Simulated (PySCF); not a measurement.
Magnetisability: `CC[C@@H]1CO[C@@H](F)[C@H]1S`, C₆H₁₁FOS

Geometry (Å), atoms numbered from 1 in this order:
```xyz
20

C     2.5857   -0.0251    0.0704
C     1.3127    0.5220   -0.5631
C     0.0620    0.0471    0.1661
C    -0.2287   -1.4559    0.0203
O    -1.6450   -1.5999   -0.1694
C    -2.2573   -0.3958    0.0232
F    -2.5707   -0.2340    1.3713
C    -1.2314    0.6644   -0.3821
S    -1.5916    2.3488    0.1788
H     2.6464    0.2656    1.1165
H     3.4595    0.3667   -0.4437
H     2.6101   -1.1105    0.0131
H     1.2604    0.2160   -1.6106
H     1.3317    1.6138   -0.5342
H     0.1459    0.3029    1.2277
H     0.2561   -1.8795   -0.8639
H     0.0687   -2.0261    0.9035
H    -3.2139   -0.3640   -0.5073
H    -1.2005    0.7213   -1.4728
H    -1.8054    2.0329    1.4532
```

Method: PySCF, GIAO KT3/pcSseg-1 magnetisability, rotational g tensor and spin-rotation constants, non-relativistic, gas phase. Geometry: GFN2-xTB.

Task: How diamagnetic is it, and how anisotropic?

Result: Isotropic -1596 × 10⁻³⁰ J/T², or -96.1 × 10⁻⁶ cm³/mol; principal values -1636, -1628, -1525 × 10⁻³⁰ J/T², anisotropy 107 × 10⁻³⁰ J/T² (root of half the summed squared differences of the principal values). The susceptibility is in cgs units.

Task: Split it along the inertial axes a, b, c into diamagnetic and paramagnetic parts about the centre of mass, with the quadrupole moment.

Result: 
| axis | χ (10⁻⁶ cm³/mol) | diamagnetic (10⁻⁶ cm³/mol) | paramagnetic (10⁻⁶ cm³/mol) | summed x² of all electrons (Å²) | quadrupole Θ (D Å) |
| --- | --- | --- | --- | --- | --- |
| a | -97.0 | -805.5 | 708.5 | 240.1 | +2.12 |
| b | -93.1 | -1186.7 | 1093.6 | 150.3 | -7.31 |
| c | -98.3 | -1656.3 | 1558.0 | 39.6 | +5.19 |

Anisotropies 2χaa − χbb − χcc = -2.4 and 2χbb − χaa − χcc = +9.0 × 10⁻⁶ cm³/mol. Θ is traceless in Buckingham's convention.

Task: And the rotational g tensor?

Result: 
```csv
axis,rotational constant (GHz),g,nuclear part,electronic part
a,1.6894,-0.0125,0.5499,-0.5623
b,1.1464,-0.0075,0.5815,-0.5890
c,0.7718,-0.0059,0.5590,-0.5649
```
Asymmetric top; isotopes 12C, 19F, 1H, 16O, 32S; no vibrational averaging.

Cost: the PySCF run behind this (20 atoms in its input) took 81 s (wall time) on one thread of Intel Xeon Platinum 8488C, with a peak memory of 0.75 GiB. The host was shared, so the time is rough.
